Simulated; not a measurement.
Compare A (`N[Si@@H]1[SiH2][C@H]1[SiH3]`) with its isomer B (`[SiH3]C1[SiH2]N[SiH2]1`).

Gas-phase electronic energies from the program, PBE0-D4/def2-TZVP geometries. CCSD(T)/CBS adds triple-zeta CCSD(T) − MP2 to the extrapolated MP2 energy (def2 sets, frozen cores). DFT in def2-TZVPP. B3LYP here is the variant with VWN-RPA as its local correlation; programs differ in this. One conformer a species, not always the lowest.

Problem. Which isomer does CCSD(T)/CBS put lower? Give the gap. (Estimate.)

Solution. Computed: B, by 157.0 kJ/mol.

Problem. Give E(B) − E(A) in kJ/mol with PBE0-D4, CCSD/def2-TZVPP, B3LYP-D4, MP2/def2-TZVPP, PBE-D4, CCSD(T)/def2-TZVPP, B2PLYP. (An estimate is asked.)

Solution. The program gave: PBE0-D4 -143.8, CCSD/def2-TZVPP -160.2, B3LYP-D4 -151.5, MP2/def2-TZVPP -163.6, PBE-D4 -131.5, CCSD(T)/def2-TZVPP -156.3, B2PLYP -154.4. None reverses the order clearly.

Largest T1 diagnostic: 0.012.

In def2-TZVPP, CCSD(T) changes the Hartree–Fock value by +20.6 kJ/mol (the triples alone add +3.9 kJ/mol) and MP2 changes it by +13.4 kJ/mol. The D4 term adds −4.8 kJ/mol with B3LYP and −2.3 kJ/mol with PBE0; it sums over pairs of atoms, weighted by their polarisabilities, and B3LYP, whose exchange is more repulsive, gets the larger term.

Wall times of runs on species here (14 atoms): PBE-D4/def2-TZVPP single point (2 runs), 3.2 to 4.4 s each; PBE0-D4/def2-TZVPP single point (2 runs), 4.1 to 6 s each; PBE0-D4/def2-TZVP relaxation (2 runs), 38 to 46 s each; CCSD(T)/def2-TZVPP single point (2 runs), 12 to 16 min each. They ran on 4 threads of Arm Neoverse V1 or Arm Neoverse V2. The hosts were shared with other jobs. The program was a development build.
